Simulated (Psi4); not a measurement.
C₃H₉Bi (SMILES [CH3][Bi]([CH3])[CH3]), singlet, geometry from GFN2-xTB (such geometries of metal compounds can be far from the true shape) (core potentials on Bi).

Here is a job for Psi4.
```
memory 2 GB

molecule {
0 1
  Bi   -0.00265924   -0.00463990    0.32774277
  C    -1.05486994   -1.53919065   -0.96882360
  H    -0.64425811   -2.52383649   -0.78776141
  H    -0.90946744   -1.27908881   -2.00731595
  H    -2.11451925   -1.54953889   -0.74958142
  C    -0.80582360    1.70974853   -0.92080720
  H    -0.65333574    1.48323884   -1.96613109
  H    -0.28504596    2.62610321   -0.67562231
  H    -1.86385686    1.84117722   -0.73586087
  C     1.88353121   -0.13071016   -0.92504196
  H     1.61103079   -0.12000137   -1.97045578
  H     2.41685485   -1.04639693   -0.70569174
  H     2.52628836    0.71436864   -0.71619253
}

set basis def2-sv(p)

energy('m06-2x')
print_variables()
```

Q: What does this run give for the total energy, number of basis functions, nuclear repulsion energy, dipole moment?

A: 
| Item | Result |
|---|---|
| total energy | -334.009595 Ha |
| number of basis functions | 86 |
| nuclear repulsion energy | 201.6638 Eh |
| dipole moment | 0.45 D |

Q: Roughly what does it cost on one core?

A: roughly 26 core-seconds.
